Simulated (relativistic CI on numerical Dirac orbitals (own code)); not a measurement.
## What each ingredient does to the levels of Sg LVIII

Base calculation: Dirac-Coulomb-Breit CI, separate exchange-only KLI orbitals for each configuration, model QED, unscaled Slater integrals.

CI space (outside the closed core [Ar] 3d10): 4s2 4p6 4d10 4f3, 4s2 4p6 4d9 4f4, 4s2 4p5 4d10 4f4, 4s2 4p6 4d10 4f2 5s, 4s2 4p6 4d10 4f2 5p, 4s2 4p4 4d10 4f5, 4s2 4p6 4d10 4f 5s2, 4s 4p6 4d10 4f4, 4s2 4p6 4d9 4f3 5s, 4s2 4p6 4d10 4f 5s 5p, 4s2 4p6 4d10 4f2 5d, 4s2 4p6 4d9 4f2 5s2, 4s2 4p6 4d10 4f 5s 5d, 4s2 4p6 4d9 4f3 5p, 4s2 4p6 4d10 4f 5p2, 4s2 4p6 4d10 4f2 5f, 4p6 4d10 4f5, 4s2 4p6 4d10 4f2 5g, 4s2 4p6 4d10 4f 5p 5d, 4s2 4p6 4d10 4f2 6s, 4s2 4p5 4d10 4f3 5s, 4s2 4p5 4d10 4f2 5s2, 4s2 4p6 4d10 4f 5d2, 4s2 4p6 4d10 4f2 6p, 4s2 4p6 4d10 4f2 6d, 4s2 4p6 4d10 4f2 6g, 4s 4p6 4d10 4f2 5s2, 4s2 4p6 4d10 4f2 7s, 4p6 4d10 4f4 5s. Levels of other configurations are missing.

Variants: (1) one mean potential for all configurations. Shifts of the energy above 4s2 4p6 4d10 4f3 4I°_9/2, in cm⁻¹, for the lowest level and the first level of each name with at least 55 % of one term (blank where a level changes its place among those of its configuration and J or its character, or is not in the variant):

| Level | Base | Δ(1) |
| --- | --- | --- |
| 4s2 4p6 4d10 4f3 4I°_9/2 | 0 | 0 |
| 4s2 4p6 4d10 4f3 4I°_11/2 | 246401 | +64 |
| 4s2 4p6 4d10 4f3 2K°_13/2 | 314081 | +63 |
| 4s2 4p6 4d10 4f3 4F°_5/2 | 317010 | +54 |
| 4s2 4p6 4d10 4f3 4G°_7/2 | 357280 | +54 |
| 4s2 4p6 4d10 4f3 4D°_1/2 | 379484 | +48 |
| 4s2 4p6 4d10 4f3 4I°_13/2 | 523168 | +124 |
| 4s2 4p6 4d10 4f3 2H°_11/2 | 575846 | +120 |
| 4s2 4p6 4d10 4f3 2D°_5/2 | 613663 | +114 |
| 4s2 4p6 4d10 4f3 2P°_1/2 | 634215 | +111 |
| 4s2 4p6 4d10 4f3 2I°_13/2 | 638975 | +117 |
| 4s2 4p6 4d10 4f3 2L°_17/2 | 647512 | +121 |

At this charge energies of transitions that change n are usually good to better than 1 %, and those within a shell (Δn = 0) to a few per cent.

Ionisation energy from the two ground configurations alone: base 3455.68 eV.

LS names give the leading component of a level, which can be under half, so a name can repeat, a term be missing and a line seem to break the LS rules.

Two timed runs behind this took 11 s of wall time each, on one thread (processor not recorded).
